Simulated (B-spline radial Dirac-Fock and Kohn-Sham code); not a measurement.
**Es³⁺: photoemission with 6760 eV photons**

System: Es³⁺ in the configuration 1s2 2s2 2p6 3s2 3p6 3d10 4s2 4p6 4d10 4f14 5s2 5p6 5d10 5f9 6s2 6p6 6d1 (not the ground configuration).

Model: a relativistic central-field model (Hartree-Slater potential of the initial state, Latter tail, multipole expansion of the photon field, Dirac-Fock thresholds). Program: a radial atomic solver. The asymmetry parameter β is from the dipole term alone. Kinetic energies are from the vacuum level. Open shells are spread statistically over j, without multiplet splitting.

```
subshell  electrons  binding (eV)  kinetic (eV)  σ (kb)     β
   3p1/2          2        6611.5         148.5    13.6  0.54
   3p3/2          4        5314.2        1445.8    38.4  1.22
   3d3/2          4        4663.8        2096.2    50.6  1.04
   3d5/2          6        4415.5        2344.5    66.3  1.17
      4s          2        1933.4        4826.6    3.58  1.68
   4p1/2          2        1738.2        5021.8    4.72  1.67
   4p3/2          4        1384.7        5375.3    10.6  1.66
   4d3/2          4        1077.9        5682.1    9.92  1.41
   4d5/2          6        1014.7        5745.3    13.0  1.35
   4f5/2          6         608.9        6151.1    3.56  1.01
   4f7/2          8         592.0        6168.0    4.30  0.96
      5s          2         483.2        6276.8    1.05  1.71
   5p1/2          2         401.5        6358.5    1.29  1.72
   5p3/2          4         312.0        6448.0    2.73  1.72
   5d3/2          4         189.9        6570.1    2.09  1.46
   5d5/2          6         176.4        6583.6    2.70  1.37
   5f5/2       3.86         44.83        6715.2   0.305  1.00
   5f7/2       5.14         42.81        6717.2   0.361  0.96
      6s          2         100.6        6659.4   0.230  1.71
   6p1/2          2         73.32        6686.7   0.244  1.73
   6p3/2          4         57.13        6702.9   0.461  1.73
   6d3/2        0.4         29.49        6730.5  0.0204  1.46
   6d5/2        0.6         28.66        6731.3  0.0253  1.37
```

Branching ratios of the spin-orbit partners (statistical value in brackets): 3p 2.82 (2.00), 3d 1.31 (1.50), 4p 2.25 (2.00), 4d 1.31 (1.50), 4f 1.21 (1.33), 5p 2.11 (2.00), 5d 1.29 (1.50), 5f 1.18 (1.33), 6p 1.89 (2.00), 6d 1.24 (1.50).

Values without a named source are computed, but for edge energies of neutral atoms, which are taken from tables.
